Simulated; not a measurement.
Reactions of C2H8AlClSi (`C[SiH2][Al]([CH3])[Cl]`).

Gas-phase electronic energies from the program, PBE0-D4/def2-TZVP geometries. CCSD(T)/CBS adds triple-zeta CCSD(T) − MP2 to the extrapolated MP2 energy (def2 sets, frozen cores). This one scheme is used for every species. Functionals use def2-TZVPP. Elements past krypton have def2 core potentials. For Sb, Se, Sn outer-core shells are correlated without core-valence functions, which leaves a few kJ/mol of doubt a bond. Scalar relativity is left out up to krypton. One conformer a species, not always the lowest.

| reaction | CCSD(T)/CBS(def2) (kcal/mol) |
| --- | --- |
| `C[SiH2][Al]([CH3])[Cl]` + `[SH][SbH2]` → `C[SiH2][S][SbH2]` + `[CH3][AlH][Cl]` | -16.0 |
| `C[SiH2][Al]([CH3])[Cl]` + `C=C(O)F` → `C=C(F)O[SiH2]C` + `[CH3][AlH][Cl]` | ? |
| `C[SiH2][Al]([CH3])[Cl]` + NH₃ → `[CH3][Al]([NH2])[Cl]` + `C[SiH3]` | ? |
| `C[SiH2][Al]([CH3])[Cl]` + `CC(O)(O)F` → `COC(C)(O)F` + `[CH3][Al]([SiH3])[Cl]` | 21.0 |
| `C[SiH2][Al]([CH3])[Cl]` + `OB[SiH3]` → `C[SiH2]OB[SiH3]` + `[CH3][AlH][Cl]` | -21.0 |
| `C[SiH2][Al]([CH3])[Cl]` + `BO` → `BO[SiH2]C` + `[CH3][AlH][Cl]` | -21.0 |
| `C[SiH2][Al]([CH3])[Cl]` + `C[SeH]` → `C[SiH2][Se]C` + `[CH3][AlH][Cl]` | -15.4 |
| `C[SiH2][Al]([CH3])[Cl]` + `C[SiH](S)Cl` → `C[SiH2]S[SiH](C)Cl` + `[CH3][AlH][Cl]` | -17.0 |
| `C[SiH2][Al]([CH3])[Cl]` + `C[SiH2][SnH3]` → `C[SiH2][SnH2][CH3]` + `[CH3][Al]([SiH3])[Cl]` | ? |
| `C[SiH2][Al]([CH3])[Cl]` + HCl → `[CH3][Al]([Cl])[Cl]` + `C[SiH3]` | -39.9 |

Q: Fill in the missing values. (An estimate is asked.)

A: the program gave: `C[SiH2][Al]([CH3])[Cl]` + `C=C(O)F` → `C=C(F)O[SiH2]C` + `[CH3][AlH][Cl]`: -22.3 kcal/mol; `C[SiH2][Al]([CH3])[Cl]` + NH₃ → `[CH3][Al]([NH2])[Cl]` + `C[SiH3]`: -23.2 kcal/mol; `C[SiH2][Al]([CH3])[Cl]` + `C[SiH2][SnH3]` → `C[SiH2][SnH2][CH3]` + `[CH3][Al]([SiH3])[Cl]`: +1.6 kcal/mol.

Largest T1 diagnostic: 0.014, for `OB[SiH3]`.

Wall-clock times of runs on species here (2 to 15 atoms): PBE0-D4/def2-TZVPP single point (24 runs), 0.2 to 7.5 s each on 2 to 4 threads, plus one NVIDIA H100 GPU for 4 of the runs; PBE0-D4/def2-TZVP vibrational analysis (17 runs), 1.5 s to 2.9 min each on 2 to 4 threads. They ran on various AMD EPYC, Arm Neoverse and Intel Xeon processors (where recorded). Some hosts and some GPUs were shared, so the times are rough. The program was a development build.
